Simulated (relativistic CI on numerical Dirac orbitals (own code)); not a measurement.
**Slater and spin-orbit integrals, Db95+**

Method of calculation: Dirac-Coulomb-Breit CI, orbitals from a KLI potential per configuration, model QED, unscaled Slater integrals (own radial code, finite nucleus).

Slater integrals F^k, G^k are unscaled and averaged over j, outside the closed core 1s2; ζ comes from projecting the Hamiltonian with its Breit term on Σ l·s of the shell.

- 2s2 2p5 3s: ζ(2p) = 4.1443e+07, G^1(2p,3s) = 250130 cm⁻¹; <r>(2p) = 0.04308, <r^2>(2p) = 0.002325, <r>(3s) = 0.1108, <r^2>(3s) = 0.01419 (bohr units).
- 2s2 2p5 3p: ζ(2p) = 4.1449e+07, F^2(2p,3p) = 618440, G^0(2p,3p) = 276650, G^2(2p,3p) = 278540, ζ(3p) = 1.1746e+07 cm⁻¹; <r>(2p) = 0.04308, <r^2>(2p) = 0.002326, <r>(3p) = 0.1136, <r^2>(3p) = 0.01515 (bohr units).
- 2s2 2p5 3d: ζ(2p) = 4.1485e+07, F^2(2p,3d) = 733510, G^1(2p,3d) = 668650, G^3(2p,3d) = 385120, ζ(3d) = 1.4021e+06 cm⁻¹; <r>(2p) = 0.04308, <r^2>(2p) = 0.002326, <r>(3d) = 0.1034, <r^2>(3d) = 0.01232 (bohr units).

Averages of the first 10 configurations, taken without configuration mixing, which lowers the lowest level and can move excited configurations by several eV; other configurations of the list can lie among them:

| Configuration | Parity | States | Average energy above the lowest level (eV) |
| --- | --- | --- | --- |
| 2s2 2p6 | even | 1 | 2.5 |
| 2s2 2p5 3s | odd | 12 | 18961.7 |
| 2s2 2p5 3p | even | 36 | 20682.3 |
| 2s2 2p5 3d | odd | 60 | 21926.6 |
| 2s 2p6 3s | even | 4 | 24970.0 |
| 2s 2p6 3p | odd | 12 | 26678.4 |
| 2s2 2p5 4s | odd | 12 | 27024.6 |
| 2s2 2p5 4p | even | 36 | 27726.5 |
| 2s 2p6 3d | even | 20 | 27924.0 |
| 2s2 2p5 4d | odd | 60 | 28233.5 |

Time and hardware: the calculation behind this needed 0.79 s (wall time) on one thread (processor not recorded).
